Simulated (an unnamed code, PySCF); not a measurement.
Reaction R1 → P1 + P2, each structure at its B3LYP-D3(BJ)/def2-TZVP stationary point, reached from a drawn start (curvature not checked).
R1, FH5OSi (SMILES F[SiH3].O) (charge 0, multiplicity 1):
```xyz
8

Si    -0.020    -0.056     1.081
F      0.081    -0.125     2.694
H      1.374    -0.039     0.593
H     -0.739     1.192     0.770
H     -0.748    -1.268     0.665
O     -0.257     0.069    -1.662
H      0.114     0.879    -2.028
H      0.195    -0.652    -2.113
```
P1: HF (SMILES F), charge 0, multiplicity 1.
P2, H4OSi (SMILES O[SiH3]) in the eclipsed conformation, not the staggered one (charge 0, multiplicity 1, Z-matrix in Å and degrees):
```
Si
O 1 1.6534
H 2 0.9587 1 118.61
H 1 1.4799 2 109.46 3 -120.42
H 1 1.4799 4 108.83 2 119.60
H 1 1.4846 4 109.30 5 119.30
```

P less R. No zero-point or thermal terms. One arrangement of each flexible species, with no search for the lowest. No counterpoise correction.

Correlated levels freeze the cores. CBS(a, b) extrapolates the correlation energy as X⁻³ and adds the Hartree–Fock energy of set b.

The values were computed with the unnamed code; PySCF for the D3/D4 terms. No computed number here is a measurement.

Question: Estimate the reaction energy that CCSD(T)/aug-cc-pV(T+d)Z returns for this input.

Answer: 15.1 kcal/mol

Question: What is the computed reaction energy (PBE-D3(BJ)/def2-TZVPPD)?

Answer: 14.7 kcal/mol

Question: What is the computed reaction energy (MP2/CBS(aug-cc-pV(T+d)Z, aug-cc-pV(Q+d)Z) + ΔCCSD(T)/aug-cc-pV(T+d)Z)?

Answer: 15.0 kcal/mol
